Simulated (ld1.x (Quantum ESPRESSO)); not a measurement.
Reading a pseudo-wave (curium)

Columns: radius, all-electron u(r) and pseudo u(r) of the 6d shell (level -2.01 eV) of curium in the configuration [Xe] 4f14 5d10 5f7 6s2 6p6 6d1 7s2 7p0; PBE, scalar-relativistic, PAW scheme, ld1.x (Quantum ESPRESSO) 7.5.

```json
{"r (bohr)": "0.220", "all-electron": "-0.1491", "pseudo": "-0.0008"}
{"r (bohr)": "0.440", "all-electron": "0.0936", "pseudo": "-0.0062"}
{"r (bohr)": "0.660", "all-electron": "0.2540", "pseudo": "-0.0201"}
{"r (bohr)": "0.880", "all-electron": "0.1030", "pseudo": "-0.0452"}
{"r (bohr)": "1.100", "all-electron": "-0.1266", "pseudo": "-0.0824"}
{"r (bohr)": "1.320", "all-electron": "-0.3211", "pseudo": "-0.1310"}
{"r (bohr)": "1.540", "all-electron": "-0.4557", "pseudo": "-0.1884"}
{"r (bohr)": "1.760", "all-electron": "-0.5369", "pseudo": "-0.2506"}
{"r (bohr)": "1.980", "all-electron": "-0.5783", "pseudo": "-0.3129"}
{"r (bohr)": "2.200", "all-electron": "-0.5922", "pseudo": "-0.3705"}
{"r (bohr)": "2.420", "all-electron": "-0.5884", "pseudo": "-0.4191"}
{"r (bohr)": "2.640", "all-electron": "-0.5735", "pseudo": "-0.4553"}
{"r (bohr)": "2.860", "all-electron": "-0.5520", "pseudo": "-0.4773"}
{"r (bohr)": "3.080", "all-electron": "-0.5267", "pseudo": "-0.4850"}
{"r (bohr)": "3.300", "all-electron": "-0.4996", "pseudo": "-0.4798"}
{"r (bohr)": "3.520", "all-electron": "-0.4715", "pseudo": "-0.4643"}
{"r (bohr)": "3.740", "all-electron": "-0.4432", "pseudo": "-0.4416"}
{"r (bohr)": "3.960", "all-electron": "-0.4152", "pseudo": "-0.4152"}
{"r (bohr)": "4.180", "all-electron": "-0.3878", "pseudo": "-0.3879"}
{"r (bohr)": "4.400", "all-electron": "-0.3612", "pseudo": "-0.3612"}
{"r (bohr)": "4.620", "all-electron": "-0.3356", "pseudo": "-0.3356"}
{"r (bohr)": "4.840", "all-electron": "-0.3112", "pseudo": "-0.3112"}
{"r (bohr)": "5.060", "all-electron": "-0.2881", "pseudo": "-0.2881"}
{"r (bohr)": "5.280", "all-electron": "-0.2663", "pseudo": "-0.2663"}
{"r (bohr)": "5.500", "all-electron": "-0.2460", "pseudo": "-0.2460"}
{"r (bohr)": "5.720", "all-electron": "-0.2270", "pseudo": "-0.2270"}
```

Q: How many radial nodes do the two functions have?

A: The all-electron 6d function has n − l − 1 = 3 (the table is too coarse to show those close to the nucleus); the pseudo-wave has 0, since the states of the same l below it are removed with the core.

Q: At about which radius was the pseudo-wave matched?

A: 4.40 bohr. The columns agree to 0.0005 from 3.96 bohr on; several derivatives are matched, so the curves merge somewhat inside the radius.

Q: Where does each function peak?

A: Outermost all-electron maximum near 2.20 bohr, pseudo maximum near 3.08 bohr (to the table’s step).

Q: Is the pseudo-wave norm-conserving?

A: No, it belongs to a PAW set: the norm inside the radius is not constrained, and the difference is carried by the augmentation charge.

The calculation behind this took 2.4 s of wall time on one thread (processor not recorded).
